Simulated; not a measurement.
Reactions of `[CH3][GeH3]`.

Gas-phase electronic energies from the program, PBE0-D4/def2-TZVP geometries. CCSD(T)/CBS adds triple-zeta CCSD(T) − MP2 to the extrapolated MP2 energy (def2 sets, frozen cores). This one scheme is used for every species. Double bonds are as drawn, so ΔE can hold a change between cis and trans. Functionals use def2-TZVPP. Elements past krypton have def2 core potentials. For Ge, I, Se, Te outer-core shells are correlated without core-valence functions, which leaves a few kJ/mol of doubt a bond. Scalar relativity is left out up to krypton. One conformer a species, not always the lowest.

```json
{"reaction": "`[CH3][GeH3]` + `C[NH][GeH]([F])[F]` → `[CH3][GeH2][F]` + `C[NH][GeH2][F]`", "B2PLYP (kcal/mol)": "2.2", "CCSD(T)/CBS(def2) (kcal/mol)": "2.5"}
{"reaction": "`[CH3][GeH3]` + `IC1CB[SiH2]1` → `[CH3][GeH2][I]` + `B1CC[SiH2]1`", "B2PLYP (kcal/mol)": "-29.9", "CCSD(T)/CBS(def2) (kcal/mol)": "-28.8"}
{"reaction": "`[CH3][GeH3]` + `ClCC=[Se]` → `[CH3][GeH2][CH]=[Se]` + `CCl`", "B2PLYP (kcal/mol)": "-3.6", "CCSD(T)/CBS(def2) (kcal/mol)": "-4.5"}
{"reaction": "`[CH3][GeH3]` + `[SiH3][TeH]` → `[CH3][GeH2][TeH]` + SiH₄", "B2PLYP (kcal/mol)": "-3.5", "CCSD(T)/CBS(def2) (kcal/mol)": "-3.2"}
{"reaction": "`[CH3][GeH3]` + `C[SiH](F)F` → `C[Si](F)(F)[GeH3]` + CH₄", "B2PLYP (kcal/mol)": "-5.2", "CCSD(T)/CBS(def2) (kcal/mol)": "-5.4"}
{"reaction": "`[CH3][GeH3]` + `CC(C)[Si](Cl)(Cl)Cl` → `Cl[Si](Cl)(Cl)[GeH3]` + `CC(C)C`", "B2PLYP (kcal/mol)": "3.6", "CCSD(T)/CBS(def2) (kcal/mol)": "4.3"}
{"reaction": "`[CH3][GeH3]` + `C[Se]B(F)Cl` → `F[B](Cl)[GeH3]` + dimethyl selenide", "B2PLYP (kcal/mol)": "24.7", "CCSD(T)/CBS(def2) (kcal/mol)": "25.0"}
{"reaction": "`[CH3][GeH3]` + `FC/C=C(/F)C(F)F` → `[CH3][GeH2][CH](F)F` + `F/C=C\\CF`", "B2PLYP (kcal/mol)": "0.1", "CCSD(T)/CBS(def2) (kcal/mol)": "0.2"}
{"reaction": "`[CH3][GeH3]` + `[SiH3]OBS` → `CSBO[SiH3]` + GeH₄", "B2PLYP (kcal/mol)": "8.8", "CCSD(T)/CBS(def2) (kcal/mol)": "8.9"}
{"reaction": "`[CH3][GeH3]` + `[OH][GeH]([F])[GeH3]` → `[OH][GeH]([GeH3])[GeH3]` + fluoromethane", "B2PLYP (kcal/mol)": "30.7", "CCSD(T)/CBS(def2) (kcal/mol)": "30.2"}
```

Largest T1 diagnostic: 0.014, for `ClCC=[Se]`.

Wall-clock times of runs on species here (5 to 14 atoms): PBE0-D4/def2-TZVPP single point (31 runs), 0.25 to 28 s each on 2 to 8 threads, plus one NVIDIA H100 GPU for one of the runs; PBE0-D4/def2-TZVP vibrational analysis (27 runs), 1.7 s to 7 min each on 2 to 8 threads, plus one NVIDIA H100 GPU for one of the runs. They ran on various AMD EPYC, Arm Neoverse and Intel Xeon processors (where recorded). Some hosts and some GPUs were shared with other jobs. The program was a development build.
